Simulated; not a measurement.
Pulling on the B1–H2 bond in C2H5B (SMILES BC=C) (multiplicity 1 held, fragments rigid). Energies count from the point at 1.194 Å.
Geometry at that point (charge 0, multiplicity 1):
```xyz
8

B     -0.1923     0.1348     1.3423
H     -0.5044     1.2852     1.4115
H     -0.1370    -0.5154     2.3402
C      0.1272    -0.4665    -0.0333
C      0.0609     0.2767    -1.1477
H      0.4154    -1.5096    -0.1414
H      0.2806    -0.1186    -2.1346
H     -0.2211     1.3232    -1.1013
```

R- and RO- levels are restricted; in cc, def2 and unpolarised 6-31G sets they are followed outwards from rest. U- levels take the lowest unrestricted solution at each point, which mixes spins at long bonds. Levels need not reach the same state.

Cores are frozen in the correlated methods.

Programs: an electronic-structure code with Gaussian orbitals. Each number belongs to the level named beside it.

**Question.** One of these levels gives 168.23 kcal/mol for the energy at R = 3.821 Å. Which one is it?
(A) R-CCSD(T)/cc-pVDZ
(B) U-MP2/cc-pVDZ
(C) R-HF/cc-pVDZ

**Answer.** C, R-HF/cc-pVDZ. The others give 105.18 (U-MP2/cc-pVDZ), 93.48 (R-CCSD(T)/cc-pVDZ). At so long a bond the triples correction on a closed-shell reference overshoots and pulls the R-CCSD(T) curve down, so that value is a failure of the method and not the bond's true energy.

Doubts at one or more of the structures used: a restricted determinant that unrestricted orbitals would lower (R-HF/cc-pVDZ, R-CCSD(T)/cc-pVDZ); a spin-contaminated determinant (U-MP2/cc-pVDZ); other coupled-cluster roots lie near (R-CCSD(T)/cc-pVDZ); T1 above 0.05 (R-CCSD(T)/cc-pVDZ).
